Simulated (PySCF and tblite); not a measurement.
The numbers below are computed, except where a source is named.
C₆H₈ClNO, numbered as in [CH3:1][CH:2]([CH3:3])[c:4]1[n:5][cH:6][c:7]([Cl:8])[o:9]1.

Search: ETKDG and KDG, MMFF94s, GFN2-xTB, 60 starts; geometries at GFN2-xTB. Free energies are BP86-D3(BJ)/6-31+G* single points with GFN2-xTB rigid-rotor and vibrational terms (modes under about 100 cm⁻¹ blended into free rotors). Symmetry numbers and mirror images are counted. Conformers within 2.5 kcal/mol (GFN2-xTB free energy) were kept, 2 at most. Codes: tblite and PySCF.

Torsions listed: C1–C2–C4–O9.

| conformer | shape | symmetry | dipole D |
| --- | --- | --- | --- |
| 1 | 61° | Cs | 1.18 |
| 2 | -119° | Cs | 1.02 |

Q: Which of these conformers is the most populated at 298.15 K, and with what share?

A: Conformer 2, about 63 %. The lead over the next is within the error of the method.

Q: Give the DFT energies and free energies relative to the lowest, and all weights.

A: 
| conformer | shape | E(DFT) kcal/mol | G(298.15 K) kcal/mol | weight % |
| --- | --- | --- | --- | --- |
| 1 | 61° | 0.00 | 0.31 | 37.2 |
| 2 | -119° | 0.06 | 0.00 | 62.8 |

Q: How does its share change from 250 K to 350 K?

A: From 62 % to 63 %; the mixing entropy goes from 1.32 to 1.30 cal/(mol K).

Run time: the run behind this (17 atoms in its input) took 2.6 min of wall time on one thread of Arm Neoverse V1. The host was shared with other jobs, which can slow a run.
